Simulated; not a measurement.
These are the eigenvalues of the occupied orbitals of an atom or ion with whole-number occupations (hartree). Method: Dirac Kohn-Sham, PBE, spin-unpolarised, spherical densities, finite nucleus; Fermi nuclear charge, rms radius of each element as measured or else 0.836 A^(1/3) + 0.57 fm; computed with a radial shooting solver on a logarithmic mesh with Libxc functionals.

orbital  eigenvalue
1s1/2     -3716.429
2s1/2     -680.1001
2p1/2     -655.0596
2p3/2     -548.1641
3s1/2     -168.5113
3p1/2     -157.0493
3p3/2     -132.7946
3d3/2     -114.1081
3d5/2     -109.0530
4s1/2     -41.54154
4p1/2     -36.45103
4p3/2     -30.31522
4d3/2     -22.05873
4d5/2     -20.91683
4f5/2     -10.12445
4f7/2      -9.84438
5s1/2      -9.13378
5p1/2      -7.26184
5p3/2      -5.94613
5d3/2      -3.23528
5d5/2      -3.05146
6s1/2      -1.99944
6p1/2      -1.50066
6p3/2      -1.29826

Which element is it, and in what charge state? The configuration may be excited. Open shells, if any, are shared by 2j + 1.

Answer. Z = 87, francium, charge +3: Fr3+ in [Hg] 6p4. The list shows which subshells hold electrons but not how many an open one holds; the 1s level, -3716.4 hartree, gives Z - s = 86.2 by -(Z - s)^2/2, which with screening and relativity narrows Z to a few neighbours, and the depths of the outer levels then fix element, charge and occupations together.

The calculation behind this took 0.13 s of wall time on one thread (processor not recorded).
